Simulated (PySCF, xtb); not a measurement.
C5H7F, SMILES C[C@@H]1C=C[C@@H]1F.

Harmonic wavenumbers (cm⁻¹) from GFN2-xTB (xtb) at its own minimum, in rising order: 149, 190, 224, 355, 425, 566, 799, 828, 833, 871, 927, 994, 1023, 1040, 1076, 1117, 1161, 1186, 1197, 1249, 1293, 1310, 1406, 1486, 1492, 1654, 2922, 2942, 3034, 3039, 3048, 3125, 3146.

### Question
What does B3LYP-D3(BJ)/def2-SVP (PySCF) give at its own minimum? (An estimate is asked for; the answer gives what the named calculation found.)

### Answer
163, 216, 244, 372, 441, 580, 760, 796, 864, 888, 969, 990, 1027, 1038, 1086, 1139, 1179, 1217, 1245, 1316, 1352, 1368, 1396, 1464, 1469, 1644, 3022, 3033, 3049, 3112, 3130, 3175, 3210. Paired by order, the mean absolute difference is 34 cm⁻¹ and the zero-point energies are 65.9 and 67.1 kcal/mol.
